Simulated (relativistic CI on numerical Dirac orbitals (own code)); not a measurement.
## Level scheme of Bh¹²⁺

Calculated at this level of theory: Dirac-Coulomb-Breit CI, KLI orbitals optimised for each configuration, model QED (radiative potential, 1s self-energy scaled to tabulated hydrogen-like ionisation energies), unscaled Slater integrals (own radial code, finite nucleus).

Configurations in the expansion (outside the closed core [Xe] 4f14 5d10): 5f⁹6s²6p⁶, 5f¹¹6s²6p⁴, 5f¹⁰6s²6p⁵, 5f¹¹6p⁶, 5f¹¹6s6p⁵, 5f¹⁰6s6p⁶, 5f⁸6s²6p⁶7s, 5f¹⁰6p⁶7s. Levels of other configurations are missing.

| No. | Configuration | Term | J | E (cm⁻¹) | % | Next component (%) | jj configuration (%) |
| --- | --- | --- | --- | --- | --- | --- | --- |
| 1 | 5f¹¹(4I°)6p⁴(3P) | ⁶K° | 19/2 | 0.0 | 62 | 34 ⁴L° | 5f7/2^5 6p3/2^2 (91) |
| 2 | 5f¹¹(4I°)6p⁴(1D) | ⁴K° | 17/2 | 9170.2 | 46 | 35 ⁶I° | 5f7/2^5 6p3/2^2 (86) |
| 3 | 5f¹¹(4I°)6p⁴(1D) | ⁴I° | 15/2 | 13115.0 | 51 | 14 ⁶H° | 5f7/2^5 6p3/2^2 (89) |
| 4 | 5f¹¹(2G°)6p⁴(3P) | ⁴H° | 13/2 | 14474.4 | 45 | 21 ²I° | 5f7/2^5 6p3/2^2 (95) |
| 5 | 5f¹¹(4I°)6p⁴(1D) | ⁴G° | 11/2 | 19457.4 | 28 | 28 ²H° | 5f7/2^5 6p3/2^2 (90) |
| 6 | 5f¹¹(2G°)6p⁴(1D) | ²F° | 7/2 | 22769.2 | 27 | 23 ²G° | 5f7/2^5 6p3/2^2 (96) |
| 7 | 5f¹¹(2H°)6p⁴(3P) | ⁴I° | 15/2 | 22825.0 | 45 | 32 ⁶H° | 5f7/2^5 6p3/2^2 (95) |
| 8 | 5f¹¹(4I°)6p⁴(3P) | ⁴H° | 13/2 | 22914.3 | 42 | 19 ²I° | 5f7/2^5 6p3/2^2 (91) |
| 9 | 5f¹¹(4F°)6p⁴(3P) | ⁴F° | 9/2 | 25855.9 | 29 | 24 ²G° | 5f7/2^5 6p3/2^2 (93) |
| 10 | 5f¹¹(4I°)6p⁴(1D) | ⁴G° | 11/2 | 26294.9 | 38 | 19 ²H° | 5f7/2^5 6p3/2^2 (88) |
| 11 | 5f¹¹(2H°)6p⁴(3P) | ⁴H° | 13/2 | 29156.0 | 34 | 17 ²I° | 5f7/2^5 6p3/2^2 (78) |
| 12 | 5f¹¹(2P°)6p⁴(1D) | ²D° | 5/2 | 30999.1 | 24 | 23 ⁴P° | 5f7/2^5 6p3/2^2 (96) |
| 13 | 5f¹¹(2P°)6p⁴(1D) | ²P° | 1/2 | 33023.4 | 38 | 26 ⁴P° | 5f7/2^5 6p3/2^2 (97) |
| 14 | 5f¹¹(4G°)6p⁴(1D) | ⁴F° | 9/2 | 34042.0 | 29 | 23 ²G° | 5f7/2^5 6p3/2^2 (90) |
| 15 | 5f¹¹(2P°)6p⁴(3P) | ⁴D° | 7/2 | 36305.4 | 29 | 19 ²F° | 5f7/2^5 6p3/2^2 (87) |
| 16 | 5f¹¹6s²6p⁴ | ⁴G° | 11/2 | 36692.2 | 25 | 21 ²H° | 5f7/2^5 6p3/2^2 (74) |
| 17 | 5f¹¹(4I°)6p⁴(1S) | ⁴I° | 15/2 | 37489.7 | 54 | 19 ⁶K° | 5f7/2^5 6p3/2^2 (49) |
| 18 | 5f¹¹(2H°)6p⁴(1D) | ²F° | 7/2 | 38232.9 | 24 | 20 ⁴G° | 5f7/2^5 6p3/2^2 (80) |
| 19 | 5f¹¹(2G°)6p⁴(1D) | ²D° | 5/2 | 38251.4 | 23 | 22 ²F° | 5f7/2^5 6p3/2^2 (90) |
| 20 | 5f¹¹(4I°)6p⁴(3P) | ⁶K° | 17/2 | 38505.7 | 40 | 29 ⁴L° | 5f5/2^5 5f7/2^6 6p3/2^2 (94) |
| 21 | 5f¹¹(2D°)6p⁴(3P) | ⁴D° | 3/2 | 38796.6 | 23 | 22 ²P° | 5f7/2^5 6p3/2^2 (91) |
| 22 | 5f¹¹(4I°)6p⁴(3P) | ⁶I° | 15/2 | 42432.6 | 32 | 20 ²K° | 5f5/2^5 5f7/2^6 6p3/2^2 (68) |
| 23 | 5f¹¹(4I°)6p⁴(1D) | ⁴I° | 13/2 | 44506.8 | 24 | 16 ⁶I° | 5f5/2^5 5f7/2^6 6p3/2^2 (84) |
| 24 | 5f¹¹(4I°)6p⁴(3P) | ²H° | 11/2 | 45752.8 | 27 | 19 ⁴I° | 5f7/2^5 6p3/2^2 (49) |
| 25 | 5f¹¹(2D°)6p⁴(3P) | ⁴F° | 9/2 | 46089.2 | 27 | 24 ²G° | 5f7/2^5 6p3/2^2 (75) |
| 26 | 5f¹¹(2D°)6p⁴(1D) | ²F° | 7/2 | 47090.1 | 24 | 23 ⁴D° | 5f7/2^5 6p3/2^2 (71) |
| 27 | 5f¹¹(2D°)6p⁴(1D) | ²D° | 5/2 | 47961.1 | 23 | 18 ⁴D° | 5f7/2^5 6p3/2^2 (78) |
| 28 | 5f¹¹(4I°)6p⁴(3P) | ⁴H° | 9/2 | 47995.2 | 26 | 23 ⁴G° | 5f5/2^5 5f7/2^6 6p3/2^2 (73) |
| 29 | 5f¹¹(2D°)6p⁴(3P) | ⁴F° | 9/2 | 49454.7 | 30 | 15 ²G° | 5f7/2^5 6p3/2^2 (53) |
| 30 | 5f¹¹6s²6p⁴ | ⁴G° | 11/2 | 50184.3 | 21 | 18 ⁴H° | 5f5/2^5 5f7/2^6 6p3/2^2 (66) |

Energies count from the lowest computed level; ° marks odd parity. Percentages are summed over parent terms; the parents shown are those of the largest component, closed shells are left out there. Filled j subshells are mostly left out of the jj labels.

The mean weight of the leading LS term, summed over parents, in these 30 levels is 33 %, and that of the leading jj configuration (from the same eigenvectors) 82 %, so jj coupling describes them better and the LS labels are nominal.

At this charge energies of transitions that change n are usually good to better than 1 %, and those within a shell (Δn = 0) to a few per cent. Terms inside the open d or f shell come out 10 to 20 % too wide with unscaled integrals. Levels and lines within the n = 5 or 6 shells can be off by up to 10 % or somewhat more, and those that change n by about 2 %, since core polarisation is missing. The computed lowest level isn't the tabulated ground level, which NIST ASD gives as 5f9 6H°15/2.

LS names give the leading component of a level, which can be under half, so a name can repeat, a term be missing and a line seem to break the LS rules.

Timing: the run behind this took 1.3 s (wall time) on one thread (processor not recorded).
